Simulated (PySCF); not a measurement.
How PBE and B3LYP compare on the HOMO–LUMO gap of the Kohn–Sham levels of molecules with a metal or metalloid centre.

Values in eV, from PySCF. Where two bases are given, the first is that of PBE. B3LYP is a level with its own limits.

```csv
system,basis,PBE,B3LYP,PBE − B3LYP
Si(H)2(OH)(OiPr) singlet,def2-TZVP,6.29,8.16,-1.88
neopentasilane singlet,def2-SVP,6.17,7.72,-1.55
Si(H)(OMe) singlet,def2-TZVP,2.65,4.22,-1.57
B(H)(Vi)(NH2) singlet,def2-TZVP,4.66,6.31,-1.65
CB(C)CC[Si](O)(O)O singlet,def2-SVP,4.81,6.79,-1.99
Si(Cl)(F)(SiH3)2 singlet,def2-TZVP,4.85,6.45,-1.61
In(H)(SMe)2 singlet,def2-TZVP,3.56,4.89,-1.33
Al(GeH3)2(H) singlet,def2-TZVP,3.23,4.58,-1.35
B(F)(Me)(nBu) singlet,def2-SVP,5.83,7.88,-2.05
Sn(H)2(OMe)2 singlet,def2-TZVP,4.59,6.54,-1.95
Be(I)(iPr) singlet,def2-TZVP,5.12,6.82,-1.70
dimethyl diselenide singlet,def2-TZVP,3.36,4.89,-1.53
Ga(OMe)2(Ph) singlet,def2-SVP,4.29,6.16,-1.87
Ga(F)2(tBu) singlet,def2-TZVP,4.50,6.08,-1.58
C[SiH](C)[Si](F)(F)F singlet,def2-TZVP,6.44,8.20,-1.76
Ga(F)2(SiH3) singlet,def2-TZVP,5.27,6.86,-1.59
Ti(F)4 singlet,def2-TZVP,6.46,8.82,-2.36
Be(Cl)2 singlet,def2-TZVP,6.97,8.46,-1.49
Hf(O)2 singlet,def2-TZVP,1.13,2.66,-1.53
F[Si](F)(F)[SiH2][Ge]([Cl])([Cl])[Cl] singlet,def2-TZVP,4.58,6.18,-1.60
Si(I)4 singlet,def2-TZVP,2.98,4.33,-1.36
Si(Me)2 singlet,def2-TZVP,1.99,3.52,-1.53
Si(All)(H)(OMe)2 singlet,def2-SVP,5.31,7.08,-1.76
CB(C)[SiH2][Si](F)(F)F singlet,def2-TZVP,4.14,5.92,-1.78
```

The mean difference from B3LYP is -1.68 eV (median -1.60) and the mean absolute one 1.68 eV (median 1.60); PBE lies above in 0 and below in 24 of 24 cases. It is closest for In(H)(SMe)2 singlet (-1.33), Al(GeH3)2(H) singlet (-1.35), Si(I)4 singlet (-1.36) and furthest off for Ti(F)4 singlet (-2.36), B(F)(Me)(nBu) singlet (-2.05), CB(C)CC[Si](O)(O)O singlet (-1.99).
